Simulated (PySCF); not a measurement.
A PySCF script (with the pyscf-properties extension) for the NMR shieldings of `C=[N][GeH2][Ge@H]([CH3])[Cl]`, C$_{2}$H$_{8}$ClGe$_{2}$N, on a GFN2-xTB geometry:

```python
import basis_set_exchange as bse
import numpy as np
from pyscf import gto, dft
from pyscf.prop import nmr

atoms = """
C     2.561627    0.659672    0.295004
N     2.377530   -0.467226   -0.217874
Ge    0.819773   -1.429067   -0.316929
Ge   -1.240317   -0.415600    0.542067
C    -2.032713    0.982103   -0.632004
Cl   -0.918878    0.496893    2.434785
H     1.790744    1.264588    0.785125
H     3.557849    1.096837    0.267715
H     1.205361   -2.732824    0.336011
H     0.739821   -1.737424   -1.793663
H    -2.314962   -1.473156    0.827389
H    -2.262752    0.575872   -1.613120
H    -2.948388    1.371019   -0.194919
H    -1.335372    1.807840   -0.756686
"""
names = dict.fromkeys(["C", "N", "Ge", "Cl", "H"], "pcSseg-1")
basis = {el: gto.basis.parse(bse.get_basis(n, elements=[el], fmt="nwchem")) for el, n in names.items()}
mol = gto.M(atom=atoms, basis=basis, charge=0, verbose=0)
mf = dft.RKS(mol, xc="PBE0")
mf.grids.level = 2
mf.grids.alignment = dft.numint.BLKSIZE   # the property module wants whole blocks of grid points
mf.conv_tol = 1e-9
mf.kernel()

calc = nmr.RKS(mf)   # GIAO
C = mf.mo_coeff
Co = C[:, mf.mo_occ > 0]
resp = mf.gen_response(singlet=True, hermi=2)
def vind(x):   # induced exchange potential for any number of trial vectors
    d = np.einsum("pi,xij,qj->xpq", C, 2 * x.reshape(-1, C.shape[1], Co.shape[1]), Co, optimize=True)
    return np.einsum("xpq,pi,qj->xij", resp(d - d.transpose(0, 2, 1)), C, Co, optimize=True).ravel()
mo1, _ = nmr.rhf.solve_mo1(calc, with_cphf=vind)
sigma = calc.kernel(mo1)
for i, s in enumerate(sigma):   # ppm
    print("%2d %-2s %9.2f" % (i, mol.atom_pure_symbol(i), np.trace(s) / 3))
```

Task: Give the expected output.

Result: 
```
 0 C      10.84
 1 N    -158.82
 2 Ge   1477.23
 3 Ge   1333.92
 4 C     178.84
 5 Cl   1013.29
 6 H      22.73
 7 H      22.84
 8 H      26.45
 9 H      26.62
10 H      25.87
11 H      31.17
12 H      30.51
13 H      30.63
```

These numbers come from an equivalent density-fitted implementation of the same equations, which agrees with the script to about 0.01 ppm for H and up to a few tenths of a ppm for heavy atoms, so last digits may differ.

Relativistic effects, spin–orbit coupling among them, are left out; they matter for Ge and for the light atoms bonded to it.

Size and cost of the density-fitted run: 197 basis functions, 65 s wall time on 1 thread of an Arm Neoverse N1, shared host; peak memory 0.93 GiB.
